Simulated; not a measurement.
Problem. Th LXXX, configuration [Ne] 3s1. Method: scalar-relativistic Kohn-Sham, LDA (Slater exchange, VWN5 correlation), spin-polarised, spherical densities, finite nucleus; open shells are filled with parallel spins first (spin-orbit coupling, left out, can overturn this in heavy ions); Fermi nuclear charge, rms radius 5.7848 fm; computed with a radial shooting solver on a logarithmic mesh with Libxc functionals. Some entries of the table are withheld. Estimate them.

orbital  occ.  eigenvalue (eV)  <r^2> (bohr^2)  <r> (bohr)
1s up       1        -117734.5       0.0002784     0.01410
1s down     1        -117727.4       0.0002784     0.01410
2s up       1              (1)        0.004067     0.05852
2s down     1              (2)        0.004064     0.05851
2p up       3              (3)        0.003554     0.05395
2p down     3              (4)        0.003551     0.05393
3s up       1              (5)         0.02274      0.1411
3s down     0              (6)         0.02273      0.1410

Solution. 
(1) 2s up eigenvalue (eV): -27850.63
(2) 2s down eigenvalue (eV): -27843.81
(3) 2p up eigenvalue (eV): -24589.86
(4) 2p down eigenvalue (eV): -24583.50
(5) 3s up eigenvalue (eV): -11481.79
(6) 3s down eigenvalue (eV): -11442.22

The run behind this took 0.09 s of wall time on one thread (processor not recorded).
